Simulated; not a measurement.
A relaxation, step by step

C3H7Si, doublet, PBE0-D4/def2-TZVP. Settings:

```yaml
hamiltonian: {xc: pbe0, dispersion: d4}
relax: {f_tol: 0.005, max_steps: 200}
```

Start, a step off a saddle point along its unstable mode:

```xyz
11
angstrom
C 0.1611 0.3167 -1.0869
C 0.6505 1.0588 -0.0413
C 0.9414 1.4303 1.1759
Si -0.9066 -1.4145 -0.3223
H 0.9485 -0.0845 -1.7448
H -0.5531 0.8901 -1.7234
H 0.6306 0.8789 2.0714
H 1.5328 2.3396 1.3434
H 0.1638 -1.9952 0.5133
H -1.7021 -2.6798 -0.7695
H -1.8669 -0.7404 0.5843
```

| step | energy less the last (meV) | largest force component (eV/Å) |
| --- | --- | --- |
| 1 | 864.2 | 1.827 |
| 2 | 518.7 | 1.635 |
| 3 | 223.7 | 0.717 |
| 4 | 84.3 | 0.597 |
| 5 (rejected trial) | 399.4 | 7.052 |
| 6 | 9.8 | 0.212 |
| 7 | 7.0 | 0.234 |
| 8 | 0.5 | 0.078 |
| 9 | 0.2 | 0.027 |
| 10 | 0.1 | 0.027 |
| 11 (rejected trial) | 0.2 | 0.044 |
| 12 | 0.1 | 0.006 |
| 13 | 0.0 | 0.007 |
| 14 | 0.0 | 0.006 |
| 15 | 0.0 | 0.004 |
| 16 | 0.0 | 0.001 |

Step 2, positions (Å) and forces (eV/Å):

```json
{"atom": "C1", "x": "0.133", "y": "0.274", "z": "-1.105", "Fx": "-1.231", "Fy": "-1.635", "Fz": "-0.521"}
{"atom": "C2", "x": "0.635", "y": "1.027", "z": "-0.045", "Fx": "0.585", "Fy": "0.764", "Fz": "0.688"}
{"atom": "C3", "x": "0.931", "y": "1.405", "z": "1.165", "Fx": "-0.097", "Fy": "-0.048", "Fz": "-0.148"}
{"atom": "Si4", "x": "-0.874", "y": "-1.364", "z": "-0.243", "Fx": "0.285", "Fy": "0.489", "Fz": "-0.342"}
{"atom": "H5", "x": "0.922", "y": "-0.124", "z": "-1.752", "Fx": "-0.079", "Fy": "-0.012", "Fz": "0.056"}
{"atom": "H6", "x": "-0.581", "y": "0.839", "z": "-1.722", "Fx": "0.101", "Fy": "-0.190", "Fz": "0.135"}
{"atom": "H7", "x": "0.617", "y": "0.863", "z": "2.060", "Fx": "0.002", "Fy": "-0.026", "Fz": "0.012"}
{"atom": "H8", "x": "1.512", "y": "2.315", "z": "1.334", "Fx": "-0.065", "Fy": "-0.110", "Fz": "0.039"}
{"atom": "H9", "x": "0.202", "y": "-1.986", "z": "0.563", "Fx": "0.029", "Fy": "-0.010", "Fz": "0.126"}
{"atom": "H10", "x": "-1.624", "y": "-2.546", "z": "-0.887", "Fx": "0.462", "Fy": "0.763", "Fz": "-0.143"}
{"atom": "H11", "x": "-1.871", "y": "-0.702", "z": "0.632", "Fx": "0.009", "Fy": "0.015", "Fz": "0.097"}
```

Step 4, positions (Å) and forces (eV/Å):

```json
{"atom": "C1", "x": "0.058", "y": "0.159", "z": "-1.111", "Fx": "0.122", "Fy": "0.060", "Fz": "0.463"}
{"atom": "C2", "x": "0.653", "y": "1.054", "z": "-0.124", "Fx": "0.343", "Fy": "0.597", "Fz": "0.355"}
{"atom": "C3", "x": "0.894", "y": "1.345", "z": "1.138", "Fx": "-0.267", "Fy": "-0.423", "Fz": "-0.480"}
{"atom": "Si4", "x": "-0.794", "y": "-1.240", "z": "-0.152", "Fx": "-0.025", "Fy": "-0.012", "Fz": "-0.313"}
{"atom": "H5", "x": "0.821", "y": "-0.209", "z": "-1.793", "Fx": "0.281", "Fy": "-0.289", "Fz": "-0.020"}
{"atom": "H6", "x": "-0.625", "y": "0.701", "z": "-1.758", "Fx": "-0.395", "Fy": "0.157", "Fz": "0.001"}
{"atom": "H7", "x": "0.552", "y": "0.701", "z": "1.967", "Fx": "0.102", "Fy": "0.198", "Fz": "-0.194"}
{"atom": "H8", "x": "1.450", "y": "2.244", "z": "1.427", "Fx": "-0.150", "Fy": "-0.245", "Fz": "-0.114"}
{"atom": "H9", "x": "0.241", "y": "-1.865", "z": "0.684", "Fx": "0.143", "Fy": "-0.203", "Fz": "0.151"}
{"atom": "H10", "x": "-1.454", "y": "-2.281", "z": "-0.997", "Fx": "0.077", "Fy": "0.119", "Fz": "-0.003"}
{"atom": "H11", "x": "-1.796", "y": "-0.609", "z": "0.720", "Fx": "-0.232", "Fy": "0.042", "Fz": "0.154"}
```

Step 8, positions (Å) and forces (eV/Å):

```csv
atom,x,y,z,Fx,Fy,Fz
C1,0.075,0.179,-1.062,-0.049,-0.069,-0.078
C2,0.706,1.145,-0.177,0.012,0.004,0.076
C3,0.909,1.370,1.094,0.030,0.070,-0.032
Si4,-0.784,-1.229,-0.121,0.008,0.006,0.046
H5,0.811,-0.266,-1.742,-0.004,0.019,0.014
H6,-0.675,0.664,-1.699,0.023,0.003,0.015
H7,0.539,0.702,1.876,-0.013,-0.025,-0.008
H8,1.457,2.243,1.438,-0.003,-0.010,0.002
H9,0.202,-1.951,0.724,-0.005,-0.002,-0.016
H10,-1.392,-2.185,-1.086,0.004,0.011,-0.006
H11,-1.849,-0.673,0.754,-0.002,-0.008,-0.013
```

Last step (16):

```
11
angstrom
C 0.0770 0.1736 -1.0583
C 0.7142 1.1396 -0.1748
C 0.9067 1.3826 1.0940
Si -0.7835 -1.2350 -0.1200
H 0.8124 -0.2713 -1.7388
H -0.6697 0.6647 -1.6932
H 0.5166 0.7268 1.8781
H 1.4650 2.2499 1.4345
H 0.2059 -1.9756 0.7042
H -1.4056 -2.1717 -1.0938
H -1.8391 -0.6837 0.7679
```

The run took about 30 s on 8 CPU threads of a Oxide Virtual Turin-like (shared host).
